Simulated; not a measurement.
Total energies of trans-Ge(py)2F4 (C10H10F4GeN2) from the program at PBE-D4/def2-TZVP, gas phase (1 Eh = 27.2114 eV = 2625.5 kJ/mol). The reference geometry is relaxed at PBE-D4/def2-SVP.

```xyz
27

Ge    0.000    0.008   -0.001
N    -1.266    0.355    1.579
C    -2.513   -0.150    1.547
C    -3.400    0.060    2.607
C    -2.968    0.812    3.711
C    -1.664    1.330    3.722
C    -0.831    1.079    2.627
H    -2.764   -0.726    0.645
H    -4.414   -0.361    2.563
H    -3.645    0.993    4.560
H    -1.290    1.923    4.568
H     0.204    1.444    2.549
N     1.267   -0.345   -1.581
C     2.046   -1.442   -1.567
C     2.917   -1.717   -2.626
C     2.967   -0.826   -3.709
C     2.146    0.312   -3.701
C     1.298    0.523   -2.609
H     1.940   -2.082   -0.679
H     3.546   -2.618   -2.596
H     3.644   -1.018   -4.556
H     2.157    1.032   -4.531
H     0.621    1.385   -2.518
F    -1.325    0.414   -1.155
F     1.326   -0.400    1.152
F    -0.509   -1.723   -0.026
F     0.510    1.738    0.024
```

```
                 state   geometry  energy (Eh)
      charge 0 singlet  reference  -2972.23196
      charge 1 doublet  reference  -2971.89919
     charge -1 doublet  reference  -2972.26158
free Ge atom (triplet)          –  -2076.60177
 free N atom (quartet)          –    -54.53214
 free C atom (triplet)          –    -37.79597
 free H atom (doublet)          –     -0.49962
 free F atom (doublet)          –    -99.66912
```

Single mean-field runs in def2-TZVP are fitted with def2-universal-jkfit.

Q: Work out the vertical ionisation energy to the doublet.

A: E(charge 1 doublet) − E(charge 0 singlet) = -2971.89919 − (-2972.23196) = 0.33277 Eh = 9.06 eV. For comparison, −ε of the highest occupied level is 6.70 eV at this level, 2.36 eV less.

Q: Work out the vertical electron affinity, to the doublet.

A: E(charge 0 singlet) − E(charge -1 doublet) = -2972.23196 − (-2972.26158) = 0.02962 Eh = 0.81 eV. The basis lacks diffuse functions, which makes affinities too small.

Q: Give the fundamental gap IE − EA, the Mulliken electronegativity (IE + EA)/2 and the hardness (IE − EA)/2.

A: From the values in Eh: IE − EA = 0.33277 − 0.02962 = 0.30315 Eh = 8.25 eV; (IE + EA)/2 = 4.93 eV; (IE − EA)/2 = 4.12 eV. The HOMO–LUMO gap of the same run is 4.01 eV, 4.24 eV smaller than the fundamental gap.

Q: What is the binding energy per atom against free atoms?

A: Atoms: 1 × (-2076.60177) + 2 × (-54.53214) + 10 × (-37.79597) + 10 × (-0.49962) + 4 × (-99.66912) = -2967.29843 Eh. Binding: -2967.29843 − (-2972.23196) = 4.93353 Eh = 134.25 eV, or 4.97 eV for each of 27 atoms (no zero-point energy, no counterpoise term).

At PBE-D4/def2-TZVP the gap within one spin of the charge 1 doublet nearly closes, so an electron or hole may be smeared out by delocalisation error. At PBE-D4/def2-TZVP the gap within one spin of the charge -1 doublet nearly closes, so an electron or hole may be smeared out by delocalisation error. At PBE-D4/def2-TZVP the highest occupied level of the charge -1 doublet lies above zero (up to 1.16 eV). Energy differences disagree on whether the electron is bound (positive means bound): 0.81 eV (vertical, to the charge 0 singlet, at PBE-D4/def2-TZVP), but -0.05 eV at LC-ωPBE (ω = 0.30 bohr⁻¹)/def2-SVP.

Timing: 3 timed runs behind this (PBE-D4/def2-TZVP single point; inputs of 27 atoms) took 3.2 to 4.1 s of wall time each, on one NVIDIA H100 GPU, with 2 threads of AMD EPYC 7R13. Launch command: `dft run in.yaml --threads 2 --pin off --events-out ev --progress --plain --max-ram 22528MiB --backend cuda --devices 0, --max-vram 18GiB`. The hosts and some GPUs were shared, so the times are rough. The program was a development build.
